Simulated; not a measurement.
Problem. All-electron atom: Po+ in [Hg] 6p3. Calculated with a radial shooting solver on a logarithmic mesh with Libxc functionals: Dirac Kohn-Sham, PBE, spin-unpolarised, spherical densities, finite nucleus; open shells are shared between the two j in proportion to 2j + 1; Fermi nuclear charge, rms radius 5.5628 fm.

Spin-orbit splittings of the eigenvalues, e(l+1/2) - e(l-1/2), with zeta = 2 splitting/(2l+1) and mean radii in bohr:

shell  occ.  splitting (eV)  zeta (eV)  <r> j=l-1/2  <r> j=l+1/2
2p        6            2456       1637      0.05291      0.06208
3p        6           551.8      367.9       0.1587       0.1754
3d       10           116.5      46.62       0.1521       0.1571
4p        6           136.9      91.26       0.3704       0.4052
4d       10           25.55      10.22       0.4079       0.4189
4f       14           5.978      1.708       0.4261       0.4321
5p        6           27.12      18.08       0.8595       0.9469
5d       10               ?          ?        1.151        1.190
6p        3           2.808      1.872        2.409        2.718

Estimate the 5d splitting.

Solution. 3.449 eV (zeta = 1.380 eV).

Cost: the calculation behind this needed 0.23 s (wall time) on one thread (processor not recorded).
